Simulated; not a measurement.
Polarisability of the thorium ion Th4+, [Rn], at imaginary frequency. All-electron calculation, scalar-relativistic Kohn-Sham, LB94 model potential, spin-unpolarised, spherical densities, finite nucleus; Fermi nuclear charge, rms radius 5.7848 fm. Program: a radial shooting solver on a logarithmic mesh with Libxc functionals. Response by self-consistent Sternheimer equations with the Hartree and adiabatic LDA kernel, the relativistic mass of each level held fixed and spin-orbit coupling left out.

| w (hartree) | alpha1(iw) (bohr^3) | alpha2(iw) (bohr^5) |
|---|---|---|
| 0.00266 | 7.735 | 28.66 |
| 0.0143 | 7.734 | 28.65 |
| 0.0360 | 7.727 | 28.62 |
| 0.0697 | 7.705 | 28.53 |
| 0.118 | 7.648 | 28.29 |
| 0.186 | 7.524 | 27.77 |
| 0.280 | 7.274 | 26.75 |
| 0.413 | 6.807 | 24.94 |
| 0.605 | 6.013 | 22.05 |
| 0.892 | 4.839 | 18.02 |
| 1.35 | 3.424 | 13.12 |
| 2.12 | 2.090 | 8.075 |
| 3.59 | 1.080 | 3.919 |
| 6.94 | 0.4232 | 1.362 |
| 17.5 | 0.1004 | 0.2598 |

Static values: alpha1 = 7.735 bohr^3 (1.146 angstrom^3; uncoupled 13.12), alpha2 = 28.66 bohr^5, alpha3 = 179.4 bohr^7. C6 = 55.33, C8 = 1025, triple-dipole C9 = 305.5 atomic units. One-pole (London) frequency 4 C6 / (3 alpha1^2) = 1.233 hartree, against 2.277 for minus the highest occupied eigenvalue.

Timing: the run behind this needed 0.73 s of wall time on one thread (processor not recorded).
